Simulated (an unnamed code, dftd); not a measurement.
Species: HBOF, charge 0, doublet. HBOF (SMILES [O]BF, doublet).
B3LYP-D3(BJ)/def2-TZVP minimum from the unnamed code:
```
B
F 1 1.3239
O 1 1.3256 2 125.62
H 1 1.2067 2 122.30 3 -180.00
```
Charge 0, spin multiplicity 2.

Wanted: enthalpy of formation at 298 K (by atomisation, with harmonic B3LYP-D3(BJ) thermal terms and the atoms' measured values of the G2/97 table; no spin-orbit terms), in kcal/mol. Radicals and triplets start from unrestricted determinants; spin-orbit coupling is neglected. Cores are frozen in correlated methods. Rows without X2C or -DK are non-relativistic. CBS(X,Y): correlation extrapolated as X^-3, Hartree-Fock from the larger set (Q,5: extrapolated as (X+1)exp(-9√X)). A bracket is a step between two methods taken in the basis named. Functionals run without relativity, which enters their misses. Double hybrids freeze cores in their MP2 part. 'core' is core correlation in cc-pwCVTZ, 'X2C' scalar relativity in cc-pVTZ-DK, both at CCSD(T). For partners of very few electrons the exact lower level stands in for a higher one.

```json
[
 {"level": "HF/cc-pVDZ", "program": "unnamed code", "enthalpy of formation at 298 K (kcal/mol)": "0.6", "difference against the last row": "101.2"},
 {"level": "HF/cc-pVTZ", "program": "unnamed code", "enthalpy of formation at 298 K (kcal/mol)": "-10.8", "difference against the last row": "89.8"},
 {"level": "PBE-D4/def2-TZVPD", "program": "unnamed code + dftd4", "enthalpy of formation at 298 K (kcal/mol)": "-116.4", "difference against the last row": "-15.8"},
 {"level": "B3LYP-D4/def2-TZVPD", "program": "unnamed code + dftd4", "enthalpy of formation at 298 K (kcal/mol)": "-104.1", "difference against the last row": "-3.5"},
 {"level": "B2PLYP/def2-TZVPD", "program": "unnamed code", "enthalpy of formation at 298 K (kcal/mol)": "-99.8", "difference against the last row": "0.8"},
 {"level": "MP2/cc-pV5Z", "program": "unnamed code", "enthalpy of formation at 298 K (kcal/mol)": "-109.6", "difference against the last row": "-9.0"},
 {"level": "CCSD/cc-pVQZ", "program": "unnamed code", "enthalpy of formation at 298 K (kcal/mol)": "-89.6", "difference against the last row": "11.0"},
 {"level": "CCSDT(Q)/cc-pVDZ", "program": "unnamed code", "enthalpy of formation at 298 K (kcal/mol)": "-69.4", "difference against the last row": "31.2"},
 {"level": "CCSDT(Q)/cc-pVTZ", "program": "unnamed code", "enthalpy of formation at 298 K (kcal/mol)": "-90.9", "difference against the last row": "9.7"},
 {"level": "CCSD(T)/CBS(cc-pVQZ,cc-pV5Z) + [CCSDT(Q) - CCSD(T)]/cc-pVDZ + core + X2C", "program": "unnamed code", "enthalpy of formation at 298 K (kcal/mol)": "-100.9", "difference against the last row": "-0.3"},
 {"level": "CCSD(T)/CBS(cc-pVQZ,cc-pV5Z) + [CCSDT(Q) - CCSD(T)]/cc-pVTZ + core + X2C", "program": "unnamed code", "enthalpy of formation at 298 K (kcal/mol)": "-100.6", "difference against the last row": "0.0"}
]
```
